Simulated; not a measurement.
**Molecular dynamics of Si17H4F2**

input.yaml

```yaml
crystal:
  lattice:
    - [7.67918, 0.0, 0.0]
    - [3.83959, 6.650365, 0.0]
    - [0.0, 0.0, 18.418765]
  atoms:
    - { symbol: H, position: [0.1666667, 0.1666667, 0.0542925] }
    - { symbol: H, position: [0.6666667, 0.1666667, 0.0542925] }
    - { symbol: H, position: [0.1666667, 0.6666667, 0.0542925] }
    - { symbol: H, position: [0.6666667, 0.6666667, 0.0542925] }
    - { symbol: Si, position: [0.1666667, 0.1666667, 0.1357311] }
    - { symbol: Si, position: [0.6666667, 0.1666667, 0.1357311] }
    - { symbol: Si, position: [0.1666667, 0.6666667, 0.1357311] }
    - { symbol: Si, position: [0.6666667, 0.6666667, 0.1357311] }
    - { symbol: Si, position: [-0.1666667, 0.3333333, 0.178283] }
    - { symbol: Si, position: [0.3333333, 0.3333333, 0.178283] }
    - { symbol: Si, position: [-0.1666667, 0.8333333, 0.178283] }
    - { symbol: Si, position: [0.3333333, 0.8333333, 0.178283] }
    - { symbol: Si, position: [-0.1666667, 0.3333333, 0.3059386] }
    - { symbol: Si, position: [0.3333333, 0.3333333, 0.3059386] }
    - { symbol: Si, position: [-0.1666667, 0.8333333, 0.3059386] }
    - { symbol: Si, position: [0.3333333, 0.8333333, 0.3059386] }
    - { symbol: Si, position: [0.0, 0.0, 0.3484905] }
    - { symbol: Si, position: [0.5, 0.0, 0.3484905] }
    - { symbol: Si, position: [0.0, 0.5, 0.3484905] }
    - { symbol: Si, position: [0.5, 0.5, 0.3484905] }
    - { symbol: Si, position: [0.4113775, 0.9319321, 0.5593406] }
    - { symbol: F, position: [0.4861426, 0.742086, 0.6111356] }
    - { symbol: F, position: [0.3366125, 1.1217782, 0.6111356] }
basis:
  ecutwfc: 420.0
kpoints:
  mp_grid: { grid: [2, 2, 1] }
hamiltonian:
  xc: pbe
  pseudopotentials: { kind: paw, paw: { folder: soft_1 } }
scf:
  occupations: { method: fermi_dirac, width: 0.05 }
  lower_state_search: "off"
md:
  timestep: 0.5
  n_steps: 210
  ensemble: nve
  initial_velocities: zero
  seed: 138600
  initial_site_velocities:
    - { site: 20, velocity: [0.006947, 0.0, -0.008279] }
    - { site: 21, velocity: [0.006947, 0.0, -0.008279] }
    - { site: 22, velocity: [0.006947, 0.0, -0.008279] }
  constraints: [{ sites: [0, 1, 2, 3, 4, 5, 6, 7] }]
```

Launched with:

```bash
$ dft run input.yaml --threads 1 --pin off --max-ram 3072MiB --backend cpu --events-out ev --progress --plain --runs-dir out
```

It starts from an unrelaxed structure (largest force component 1.60 eV/Å).

Output, in part (step lines):

```
md step     0: t =     0.00 fs  T =   206.3 K  F+E_penalty+E_count = -12482.97900558 eV  E_kin = 0.399985 eV  conserved = -12482.57902094 eV  (18 SCF iters)
md step     1: t =     0.50 fs  T =   206.9 K  F+E_penalty+E_count = -12482.98017642 eV  E_kin = 0.401155 eV  conserved = -12482.57902126 eV  (7 SCF iters)
md step     2: t =     1.00 fs  T =   207.9 K  F+E_penalty+E_count = -12482.98204245 eV  E_kin = 0.403020 eV  conserved = -12482.57902220 eV  (7 SCF iters)
md step     3: t =     1.50 fs  T =   209.2 K  F+E_penalty+E_count = -12482.98458716 eV  E_kin = 0.405563 eV  conserved = -12482.57902377 eV  (7 SCF iters)
md step     4: t =     2.00 fs  T =   210.8 K  F+E_penalty+E_count = -12482.98778401 eV  E_kin = 0.408758 eV  conserved = -12482.57902593 eV  (7 SCF iters)
md step     5: t =     2.50 fs  T =   212.8 K  F+E_penalty+E_count = -12482.99159702 eV  E_kin = 0.412568 eV  conserved = -12482.57902862 eV  (2 SCF iters)
md step     6: t =     3.00 fs  T =   215.0 K  F+E_penalty+E_count = -12482.99598169 eV  E_kin = 0.416950 eV  conserved = -12482.57903183 eV  (3 SCF iters)
md step     7: t =     3.50 fs  T =   217.6 K  F+E_penalty+E_count = -12483.00088606 eV  E_kin = 0.421851 eV  conserved = -12482.57903546 eV  (3 SCF iters)
[... lines left out ...]
md step   210: t =   105.00 fs  T =   634.2 K  F+E_penalty+E_count = -12483.80873606 eV  E_kin = 1.229693 eV  conserved = -12482.57904276 eV  (8 SCF iters)
```

The steps, from the saved trajectory:

```csv
time (fs),T (K),potential energy less start (eV),conserved less start (meV/atom)
0.0,206,0.000,0.00
3.5,218,-0.022,0.00
7.0,240,-0.065,0.00
10.5,263,-0.110,0.00
14.0,279,-0.141,0.00
17.5,289,-0.160,0.00
21.0,297,-0.176,0.00
24.5,305,-0.192,0.00
28.0,313,-0.206,0.00
31.5,314,-0.209,0.00
35.0,307,-0.195,0.00
38.5,295,-0.172,0.00
42.0,290,-0.161,0.00
45.5,298,-0.177,0.00
49.0,315,-0.210,0.00
52.5,330,-0.240,0.00
56.0,339,-0.258,0.00
59.5,345,-0.270,0.00
63.0,355,-0.288,0.00
66.5,371,-0.320,0.00
70.0,391,-0.359,0.00
73.5,410,-0.395,0.00
77.0,424,-0.423,0.00
80.5,440,-0.452,0.00
84.0,464,-0.499,0.00
87.5,500,-0.569,0.00
91.0,539,-0.646,0.00
94.5,573,-0.711,0.00
98.0,596,-0.756,0.00
101.5,614,-0.791,0.00
105.0,634,-0.830,0.00
```

All steps were run. The conserved energy stayed within 0.003 meV per atom of its start (net change -0.00096 meV per atom), so the integration is sound. A run of 0.1 ps of so small a system gives no equilibrium averages. Limits of this set-up: coarse k mesh, slab without dipole correction.

Mean squared displacements from the first frame to the last: H 0.00 Å², Si 0.09 Å², F 2.11 Å².

Last frame:

```xyz
23
Lattice="7.6792 0.0000 0.0000 3.8396 6.6504 0.0000 0.0000 0.0000 18.4188" Properties=species:S:1:pos:R:3
H 1.920 1.108 1.000
H 5.759 1.108 1.000
H 3.840 4.434 1.000
H 7.679 4.434 1.000
Si 1.920 1.108 2.500
Si 5.759 1.108 2.500
Si 3.840 4.434 2.500
Si 7.679 4.434 2.500
Si 0.002 2.223 3.186
Si 3.833 2.216 3.213
Si 1.917 5.533 3.184
Si 5.769 5.544 3.224
Si -0.018 2.155 5.579
Si 3.856 2.224 5.628
Si 2.007 5.553 5.579
Si 5.730 5.564 5.617
Si 0.028 -0.003 6.528
Si 3.871 -0.043 6.285
Si 1.898 3.319 6.202
Si 5.783 3.339 6.285
Si 7.126 6.239 9.162
F 7.490 4.914 10.101
F 7.726 7.478 10.085
```

Time of the run: 25 min on 1 thread of Arm Neoverse V2 (shared host), peak memory 1.1 GiB.
